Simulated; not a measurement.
The numbers below are computed, except where a source is named.
Species: the rutherfordium ion Rf+. Configuration: [Rn] 5f14 6d1.25 7s1.75 (fractional occupations, a model configuration). Level of theory: Dirac Kohn-Sham, RPBE, spin-unpolarised, spherical densities, finite nucleus; open shells are shared between the two j in proportion to 2j + 1; Fermi nuclear charge, rms radius 5.95 fm (estimated from 0.836 A^(1/3) + 0.57 fm) (a radial shooting solver on a logarithmic mesh with Libxc functionals).

Unscreened Slater integrals over Kohn-Sham orbitals (cm^-1). Large and small components are both included.

integral          value
F0(6d5/2,6d5/2)   78088
F2(6d5/2,6d5/2)   40065
F4(6d5/2,6d5/2)   26136
F0(6d5/2,6d3/2)   80936
F2(6d5/2,6d3/2)   41455
G2(6d5/2,6d3/2)   41300
G4(6d5/2,6d3/2)   26986
F0(6d5/2,7s1/2)   69674
G2(6d5/2,7s1/2)   29461
F0(6d5/2,5f7/2)  100390
F2(6d5/2,5f7/2)   26912
F4(6d5/2,5f7/2)   13097
G1(6d5/2,5f7/2)   12057
G3(6d5/2,5f7/2)  9419.7
G5(6d5/2,5f7/2)  7193.9
F0(6d3/2,6d3/2)   84150
F2(6d3/2,6d3/2)   43335
F0(6d3/2,7s1/2)   71434
G2(6d3/2,7s1/2)   27555
F0(6d3/2,5f7/2)  107220
F2(6d3/2,5f7/2)   31063
G3(6d3/2,5f7/2)   11743
G5(6d3/2,5f7/2)  8908.5
F0(7s1/2,7s1/2)   64717
F0(7s1/2,5f7/2)   82319
G3(7s1/2,5f7/2)  3990.0
F0(5f7/2,5f7/2)  208740
F2(5f7/2,5f7/2)  103730
F4(5f7/2,5f7/2)   67960
F6(5f7/2,5f7/2)   50015

Cost: the calculation behind this took 0.21 s (wall time) on one thread (processor not recorded).
